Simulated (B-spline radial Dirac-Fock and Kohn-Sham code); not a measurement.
## How the binding energies of Db⁶⁴⁺ add up

System: dubnium as Db⁶⁴⁺, configuration 1s2 2s2 2p6 3s2 3p6 3d10 4s2 4p6 4d5 (predicted ground configuration); nuclear rms radius 5.9599 fm (A = 268).

Model: Dirac-Fock (average of configuration) total-energy differences with a finite nucleus, the Breit interaction including its frequency dependence, and self-energy and vacuum-polarisation corrections. Program: a B-spline atomic structure program. Electron correlation is not included. Energies are counted from the vacuum level.

All terms are in eV, carry their sign (relaxation lowers the binding energy) and add up to the binding energy; ⟨r⟩ is the mean radius of the orbital in the initial state.

| subshell | −ε (Koopmans) | relaxation | Breit | self-energy | vacuum polarisation | binding energy | ⟨r⟩ (bohr) |
| --- | --- | --- | --- | --- | --- | --- | --- |
| K | 165874.5 | -78.54 | -774.84 | -600.48 | 186.06 | 164606.7 | 0.011 |
| L1 | 35963.2 | -31.72 | -106.01 | -108.84 | 33.46 | 35750.1 | 0.045 |
| L2 | 34961.7 | -38.45 | -174.16 | -18.34 | 6.51 | 34737.3 | 0.036 |
| L3 | 27376.1 | -29.48 | -82.52 | -10.15 | -0.89 | 27253.0 | 0.048 |
| M1 | 12244.6 | -8.60 | -24.10 | -26.09 | 8.20 | 12194.0 | 0.118 |
| M2 | 11791.9 | -9.95 | -38.82 | -5.19 | 1.79 | 11739.8 | 0.110 |
| M3 | 9921.6 | -7.29 | -17.93 | -3.07 | -0.28 | 9893.0 | 0.130 |
| M4 | 9245.2 | -9.79 | -16.54 | 1.31 | -0.32 | 9219.8 | 0.112 |
| M5 | 8900.5 | -8.82 | -11.34 | 0.50 | -0.29 | 8880.6 | 0.117 |
| N1 | 5676.8 | -1.40 | -7.97 | -8.54 | 2.70 | 5661.6 | 0.240 |
| N2 | 5460.8 | -1.60 | -12.44 | -1.67 | 0.61 | 5445.7 | 0.235 |
| N3 | 4838.0 | -1.16 | -5.63 | -1.04 | -0.10 | 4830.0 | 0.265 |
| N4,5 | 4465.6 | -1.28 | -3.98 | 0.23 | -0.10 | 4460.4 | 0.260 |

For the deepest level, K (1s), the Breit terms make up -0.471 % of the binding energy, QED -0.252 % and orbital relaxation -0.048 %.

Spin-orbit splittings: 2p 7484.2 eV, 3p 1846.7 eV, 3d 339.2 eV, 4p 615.6 eV.

Going to the tabulated ground configuration of the next ion removes an electron from N4,5 (4d), computed at 4460.4 eV. NIST lists 4411 ± 24 eV as the ionisation energy of this species (theoretical), -49.44 eV from the computed value. Where a p, d or f shell is open in either ion the computed value averages over both j values and all terms, while the table refers to the lowest levels; that difference holds spin-orbit splitting (largest in heavy or highly charged ions), term energies where several electrons share open shells, and correlation, and it can reach 10 % or more.
